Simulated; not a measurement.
The iridium ion Ir2+, configuration [Xe] 4f14 5d6 5f1 (not the ground configuration).

Calculated with a radial shooting solver on a logarithmic mesh with Libxc functionals: Dirac Kohn-Sham, PBE, spin-unpolarised, spherical densities, point nucleus; open shells fill j = l - 1/2 first.

Energy parts (eV):
part                       energy
total                  -485894.35
kinetic                 553920.19
electron-nucleus      -1217834.25
Hartree                 187491.89
exchange-correlation     -9472.18

Orbitals (lengths in bohr, moments of r in powers of bohr; r(max) is where P^2 peaks):
| orbital | occ. | eigenvalue (eV) | r(max) |
|---|---|---|---|
| 1s1/2 | 2 | -76046.89 | 0.01081 |
| 2s1/2 | 2 | -13313.95 | 0.06249 |
| 2p1/2 | 2 | -12753.09 | 0.04620 |
| 2p3/2 | 4 | -11125.27 | 0.05336 |
| 3s1/2 | 2 | -3133.321 | 0.1759 |
| 3p1/2 | 2 | -2882.447 | 0.1644 |
| 3p3/2 | 4 | -2526.012 | 0.1790 |
| 3d3/2 | 4 | -2107.898 | 0.1397 |
| 3d5/2 | 6 | -2030.888 | 0.1437 |
| 4s1/2 | 2 | -688.5142 | 0.3977 |
| 4p1/2 | 2 | -582.7134 | 0.3965 |
| 4p3/2 | 4 | -498.4146 | 0.4268 |
| 4d3/2 | 4 | -325.1963 | 0.4211 |
| 4d5/2 | 6 | -309.5505 | 0.4306 |
| 4f5/2 | 6 | -89.2762 | 0.3927 |
| 4f7/2 | 8 | -86.1551 | 0.3974 |
| 5s1/2 | 2 | -123.1188 | 0.8913 |
| 5p1/2 | 2 | -89.8273 | 0.9466 |
| 5p3/2 | 4 | -76.1043 | 1.027 |
| 5d3/2 | 4 | -31.7319 | 1.254 |
| 5d5/2 | 2 | -30.2975 | 1.290 |
| 5f5/2 | 1 | -6.3619 | 4.801 |
| 5f7/2 | 0 | -6.3544 | 4.811 |

The highest occupied level is 5f5/2 at -6.362 eV. The density falls to 0.001 e/bohr^3 at r = 4.18 bohr.

Run time: the calculation behind this took 0.18 s (wall time) on one thread (processor not recorded).
